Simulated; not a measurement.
Basis sets compared for C₁₀H₂₈Si₁₁, a nanocrystal cut from wurtzite SiC (hydrogen-capped). The state is a singlet with charge 0. Geometry PBE-D4/def2-SVP. The program on 2 threads of AMD EPYC 7R13 on a shared host and a share (18 GiB) of an NVIDIA H100 80GB HBM3; times are rough, and most runs start from earlier orbitals.

```xyz
49

Si   -3.1127    2.1562   -0.1367
C    -2.2339    1.1112    1.1906
Si   -2.3481   -2.1988   -0.3925
C    -1.5209   -3.1930    1.0042
Si   -2.0443    0.2130   -2.3186
C    -2.1141    2.0243   -1.7529
C    -1.1703   -0.8251   -0.9830
Si   -0.6766    0.2932    0.4888
Si    0.2453   -2.5791    1.3092
C     0.2026   -0.7544    1.8266
Si   -0.3600    2.6982   -1.4799
C     0.5092    1.6540   -0.1459
Si    1.0300    2.7880    1.2913
Si    1.9424   -0.0733    2.1555
C     1.8234    1.7456    2.6724
Si    0.4031   -1.6536   -1.6797
C     1.2562   -2.6717   -0.2972
C     1.5829   -0.3012   -2.2835
Si    2.0808    0.8229   -0.8433
Si    3.0217   -2.0565    0.0286
C     2.9109   -0.2289    0.5280
H    -4.5145    1.6515   -0.3662
H    -3.1918    3.5993    0.2919
H    -2.9201    0.3261    1.5721
H    -1.9546    1.7507    2.0543
H    -3.6445   -1.5925    0.0853
H    -2.6711   -3.0983   -1.5591
H    -2.1065   -3.0960    1.9433
H    -1.5020   -4.2729    0.7453
H    -3.4446   -0.3075   -2.5403
H    -1.3214    0.1101   -3.6406
H    -2.6129    2.6288   -2.5426
H     0.9062   -3.4102    2.3826
H    -0.3888   -0.6711    2.7663
H    -0.4296    4.1411   -1.0395
H     0.4141    2.6699   -2.7763
H    -0.1710    3.5358    1.8158
H     2.0105    3.8105    0.7743
H     2.6214   -0.8776    3.2381
H     1.2217    1.8199    3.6033
H     2.8363    2.1340    2.9105
H     0.0125   -2.5782   -2.8067
H     1.3062   -3.7358   -0.6184
H     1.0977    0.2975   -3.0826
H     2.4892   -0.7647   -2.7294
H     3.0424    1.8941   -1.2964
H     3.6597   -2.8622    1.1342
H     3.8863   -2.2280   -1.1971
H     3.9416    0.1550    0.6958
```

Single mean-field runs in def2-SVP, def2-TZVP are fitted with def2-universal-jkfit.

Binding counts from free atoms (Si triplet, C triplet, H doublet) in the same basis, without a counterpoise term.

```
           level  functions  energy (Eh)  HOMO (eV)  LUMO (eV)  binding per atom (eV)  wall time
 PBE-D4/def2-SVP        478   -3579.2408      -6.23      -0.71                   4.11        8 s
PBE0-D4/def2-SVP        478   -3579.6559      -7.39       0.07                   4.09        8 s
```

Task: Estimate the rows for PBE-D4/def2-TZVP, PBE0-D4/def2-TZVP.

Result: 
| level | functions | energy (Eh) | HOMO (eV) | LUMO (eV) | binding per atom (eV) | wall time |
| --- | --- | --- | --- | --- | --- | --- |
| PBE-D4/def2-TZVP | 885 | -3580.7812 | -6.30 | -1.02 | 4.10 | 9.5 s |
| PBE0-D4/def2-TZVP | 885 | -3581.1766 | -7.41 | -0.22 | 4.08 | 7 s |
